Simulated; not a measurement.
The roentgenium anion Rg- inside a hard spherical wall (all orbitals vanish at R), configuration held at [Rn] 5f14 6d10 7s2 and not refilled when levels cross. Calculated with a radial shooting solver on a logarithmic mesh with Libxc functionals: scalar-relativistic Kohn-Sham, PBEsol, spin-polarised, spherical densities, point nucleus. Eigenvalues in eV for spin up, with the zero of energy where the potential of the charges vanishes at infinity; a dash marks a level that is unbound or too diffuse for the functional's potential to be trusted. A positive occupied level is held by the wall or, in an anion where self-interaction has pushed it up, behind a barrier. The pressure on the wall is -dE/dV.

R (bohr)  E (hartree)  kinetic (hartree)    e(5f)    e(6p)   e(7s)   e(6d)  e(7p, empty)  e(7d, empty)  pressure (GPa)
10        -45913.8620          61385.566  -55.418  -48.452  -1.387   1.185         4.652         7.227          0.0179
8         -45913.8573          61385.599  -55.145  -48.183  -1.176   1.428         5.664        10.103           0.200
7         -45913.8474          61385.668  -54.753  -47.799  -0.866   1.772         6.601        12.611           0.789
4         -45913.2269          61388.884  -46.090  -39.713   6.986   9.131        21.140        41.433             136
2.5       -45905.8129          61420.351  -11.956  -10.324  55.168  42.417        95.322        147.34            6100
2         -45889.4392          61485.863   25.684   24.731  133.64  88.335        202.11        278.91           34800
1.5       -45817.9572          61750.197   119.87   137.65  391.93  236.40        520.19        641.08          307000

Timing: 7 timed runs behind this took 0.36 to 0.45 s of wall time each (median 0.39 s), on one thread (processor not recorded).
